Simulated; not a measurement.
All-electron atom: Rg in [Rn] 5f14 6d10 7s1 (a chosen configuration; the ground configuration is not known).

All-electron calculation, scalar-relativistic Kohn-Sham, r2SCAN, spin-polarised, spherical densities, finite nucleus; open shells are filled with parallel spins first (spin-orbit coupling, left out, can overturn this in heavy ions); meta-GGA in the generalised Kohn-Sham scheme; Fermi nuclear charge, rms radius 6.05 fm (estimated from 0.836 A^(1/3) + 0.57 fm). Program: a radial shooting solver on a logarithmic mesh with Libxc functionals.

Energy parts (Ry):
part                        energy
total                  -91574.1514
kinetic                120240.2425
electron-nucleus      -243224.1753
Hartree                 32750.6548
exchange-correlation    -1340.8734

Orbitals (lengths in bohr, moments of r in powers of bohr; r(max) is where P^2 peaks):
orbital,occ.,eigenvalue (Ry),r(max)
1s up,1,-13793.28,0.005400
1s down,1,-13793.28,0.005400
2s up,1,-2798.127,0.03491
2s down,1,-2798.127,0.03491
2p up,3,-2116.002,0.03223
2p down,3,-2116.002,0.03223
3s up,1,-748.9634,0.1009
3s down,1,-748.9628,0.1009
3p up,3,-566.3496,0.1092
3p down,3,-566.3490,0.1092
3d up,5,-452.9610,0.09054
3d down,5,-452.9605,0.09054
4s up,1,-213.0094,0.2238
4s down,1,-213.0082,0.2238
4p up,3,-153.7984,0.2496
4p down,3,-153.7969,0.2496
4d up,5,-110.4576,0.2524
4d down,5,-110.4560,0.2524
4f up,7,-69.96571,0.2133
4f down,7,-69.96439,0.2133
5s up,1,-54.36414,0.4478
5s down,1,-54.36321,0.4479
5p up,3,-34.87893,0.5113
5p down,3,-34.87757,0.5112
5d up,5,-19.15591,0.5623
5d down,5,-19.15323,0.5623
6s down,1,-9.36890,0.8936
6s up,1,-9.36890,0.8933
5f up,7,-4.70305,0.6248
5f down,7,-4.70025,0.6248
6p up,3,-4.21823,1.086
6p down,3,-4.21708,1.086
7s up,1,-0.66550,2.159
7s down,0,-0.57483,2.150
6d up,5,-0.49775,1.447
6d down,5,-0.45938,1.435

The highest occupied level is 6d down at -6.250 eV. The configuration is held as typed, so some empty levels lie below it. The density falls to 0.001 e/bohr^3 at r = 4.32 bohr. The spin density at the nucleus is 1530 e/bohr^3 (1s 6, 2s 3, 3s 1, 4s -0, 5s 2, 6s 17, 7s 1501). Spin moment in Bohr magnetons: 1. The electron density at the nucleus is 3.695e+07 e/bohr^3 (large components only).

Timing: the run behind this needed 0.48 s of wall time on one thread (processor not recorded).
